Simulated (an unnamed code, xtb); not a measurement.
One start relaxed at several levels (xtb for GFN2-xTB, else the unnamed code in def2-TZVP with def2 ECPs; no orbitals frozen; the unnamed code runs restricted): NbH5, start shape: square pyramidal.

```xyz
6

Nb    -0.0174    -0.0369    -0.0388
H      0.6023     1.2766     1.3438
H     -0.2497     1.1329    -1.6507
H     -2.0087     0.0279     0.1874
H     -0.0427    -1.7529     0.9981
H      1.7162    -0.6479    -0.8400
```
Charge 0, spin multiplicity 1.

Bonds are judged by distance (1.2 times the sum of covalent radii, 1.32 for bridging hydrogen, 1.5 where pieces are held stiffly; atoms across a flat four-ring of two O, N, S or halogen bridges, and doubly bridged s-block atoms, are not joined).

| level | first stationary point | lowering from it (kcal/mol) | final structure | point group | Nb–H bonds (Å) | lowest mode (cm⁻¹) | rough cost (core-s, shared machine) |
|---|---|---|---|---|---|---|---|
| GFN2-xTB | minimum | 0.0 | same bonds, five-coordinate with largest angles of 138° and 138° | C4v | 1.763 to 1.824 | 259 | - |
| HF | minimum | 0.0 | same bonds, five-coordinate with largest angles of 123° and 123° | C4v | 1.739 to 1.793 | 269 | 10 |
| MP2 | minimum | 0.0 | same bonds, five-coordinate with largest angles of 120° and 120° | C4v | 1.731 to 1.772 | 67 | 20 |
| CCSD(T) | minimum | 0.0 | (withheld) | C4v | (withheld) | (withheld) | 200 |

Estimate the withheld CCSD(T) entries.


- CCSD(T), final structure: same bonds, five-coordinate with largest angles of 122° and 122°
- CCSD(T), Nb–H bonds (Å): 1.743 to 1.778
- CCSD(T), lowest mode (cm⁻¹): 176

CCSD(T): Frozen orbitals beyond the core potentials: 0.
